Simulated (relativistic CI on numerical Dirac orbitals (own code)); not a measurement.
**Bk LXXIX: computed level list**

These numbers are calculated, not measured: Dirac-Coulomb-Breit CI, orbitals from a KLI potential per configuration, model QED (radiative potential, 1s self-energy scaled to tabulated hydrogen-like ionisation energies), unscaled Slater integrals (own radial code, finite nucleus).

CI space (outside the closed core [Ne]): 3s2 3p6 3d, 3s2 3p5 3d2, 3s 3p6 3d2, 3s2 3p6 4s, 3s2 3p6 4p, 3s2 3p6 4d, 3s2 3p5 3d 4s, 3s2 3p6 4f, 3s2 3p5 3d 4p, 3p6 3d3, 3p5 3d4, 3p5 3d3 4s. Double excitations out of closed p, d and f shells are left out; levels of such configurations are missing from the list, as are those of other unlisted configurations, and high levels can miss mixing partners. These lack a partner that the ground configuration has and come out too high: 3s2 3p5 3d 4p.

The lowest level is 3s2 3p6 3d 2D_3/2, with 100 % of that term; Hund's rules for 3s2 3p6 3d give 2D with J = 3/2, in agreement.

```csv
No.,Configuration,Term,J,E (eV),%,Next component (%),jj configuration (%)
1,3s2 3p6 3d,2D,3/2,0.000,100,,3d3/2 (100)
2,3s2 3p6 3d,2D,5/2,271.642,100,,3d5/2 (100)
3,3p5 3d2(3F),4D°,3/2,363.397,34,27 4F°,3p3/2^3 3d3/2^2 (100)
4,3p5 3d2(3F),4D°,1/2,370.148,76,22 2P°,3p3/2^3 3d3/2^2 (98)
5,3p5 3d2(3F),4F°,5/2,373.355,31,24 2D°,3p3/2^3 3d3/2^2 (99)
6,3p5 3d2(3F),2G°,7/2,374.733,36,28 2F°,3p3/2^3 3d3/2^2 (100)
7,3p5 3d2(1S),2P°,3/2,411.371,37,18 4P°,3p3/2^3 3d3/2^2 (99)
8,3p5 3d2(3F),4D°,5/2,625.762,48,23 2F°,3p3/2^3 3d3/2 3d5/2 (100)
9,3p5 3d2(3F),4G°,9/2,630.373,69,21 2G°,3p3/2^3 3d3/2 3d5/2 (100)
10,3p5 3d2(3F),4F°,7/2,636.434,49,24 4D°,3p3/2^3 3d3/2 3d5/2 (99)
11,3p5 3d2(3F),4D°,3/2,643.106,49,33 2D°,3p3/2^3 3d3/2 3d5/2 (99)
12,3p5 3d2(3P),4P°,5/2,644.954,40,29 2F°,3p3/2^3 3d3/2 3d5/2 (100)
13,3p5 3d2(1G),2H°,11/2,645.178,76,24 4G°,3p3/2^3 3d3/2 3d5/2 (100)
14,3p5 3d2(3F),2G°,7/2,648.136,42,30 2F°,3p3/2^3 3d3/2 3d5/2 (100)
15,3p5 3d2(3P),2S°,1/2,659.014,36,29 4P°,3p3/2^3 3d3/2 3d5/2 (100)
16,3p5 3d2(1G),2F°,7/2,664.613,36,34 2G°,3p3/2^3 3d3/2 3d5/2 (100)
17,3p5 3d2(3P),4D°,5/2,667.336,50,38 2D°,3p3/2^3 3d3/2 3d5/2 (100)
18,3p5 3d2(1G),2G°,9/2,670.873,65,21 2H°,3p3/2^3 3d3/2 3d5/2 (100)
19,3p5 3d2(3P),4S°,3/2,673.257,38,29 2D°,3p3/2^3 3d3/2 3d5/2 (100)
20,3p5 3d2(3F),2D°,3/2,699.512,47,23 4F°,3p3/2^3 3d3/2 3d5/2 (99)
21,3p5 3d2(1G),2F°,5/2,707.098,81,12 2D°,3p3/2^3 3d3/2 3d5/2 (99)
22,3p5 3d2(3P),2P°,1/2,715.202,74,20 4D°,3p3/2^3 3d3/2 3d5/2 (98)
23,3p5 3d2(3F),4G°,11/2,900.366,76,24 2H°,3p3/2^3 3d5/2^2 (100)
24,3p5 3d2(1D),2D°,5/2,913.310,53,19 2F°,3p3/2^3 3d5/2^2 (100)
25,3p5 3d2(3F),4F°,9/2,915.851,52,41 2G°,3p3/2^3 3d5/2^2 (100)
26,3p5 3d2(1D),2F°,7/2,921.628,51,41 4D°,3p3/2^3 3d5/2^2 (100)
27,3p5 3d2(1D),2P°,1/2,932.617,60,26 2S°,3p3/2^3 3d5/2^2 (100)
28,3p5 3d2(3F),2F°,7/2,952.438,47,32 4D°,3p3/2^3 3d5/2^2 (99)
29,3p5 3d2(1S),2P°,3/2,966.397,51,27 2D°,3p3/2^3 3d5/2^2 (100)
30,3p5 3d2(3F),2D°,5/2,980.888,58,15 2F°,3p3/2^3 3d5/2^2 (99)
```

Energies count from the lowest computed level; ° marks odd parity. Percentages are summed over parent terms; the parents shown are those of the largest component, closed shells are left out there. Filled j subshells are mostly left out of the jj labels.

The mean weight of the leading LS term, summed over parents, in these 30 levels is 55 %, and that of the leading jj configuration (from the same eigenvectors) 100 %, so jj coupling describes them better and the LS labels are nominal.

At this charge energies of transitions that change n are usually good to better than 1 %, and those within a shell (Δn = 0) to a few per cent.

LS names give the leading component of a level, which can be under half, so a name can repeat, a term be missing and a line seem to break the LS rules.

Cost: the run behind this took 1.2 s on one thread of Intel Xeon Platinum 8259CL (Skylake/Cascade Lake). The host was shared with other jobs.
